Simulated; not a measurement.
Exchange energies: the exact (Fock) value of the Kohn-Sham orbitals and density-functional approximations, in hartree. Species: F2+ [He] 2s2 2p3; Be+ [He] 2s1; Rn3+ [Hg] 6p3. Method: non-relativistic Kohn-Sham, LDA (Slater exchange, Perdew-Wang correlation), spin-polarised, spherical densities, point nucleus; computed with a radial shooting solver on a logarithmic mesh with Libxc functionals. Every spin shell is full or empty, so the densities are truly spherical. Functionals are evaluated on that one density, not self-consistently.

functional       F2+       Be+      Rn3+
exact       -9.15470  -2.47467  -386.440
LDA          -8.2184   -2.1431   -372.08
B88          -9.1402   -2.4692   -386.56
PBE          -9.0782   -2.4450   -385.01
revPBE       -9.1501   -2.4784   -385.32
RPBE         -9.1706   -2.4858   -385.44
SOGGA        -8.7453   -2.3327   -379.54
revTPSS      -9.1398   -2.4817   -382.86
SCAN         -9.1603   -2.4749   -386.52
TASK         -8.9182   -2.4453   -379.55
MVS          -9.1278   -2.4726   -386.60

Cost: 3 timed runs behind this took 0.12 to 0.43 s of wall time each, on one thread (processor not recorded).
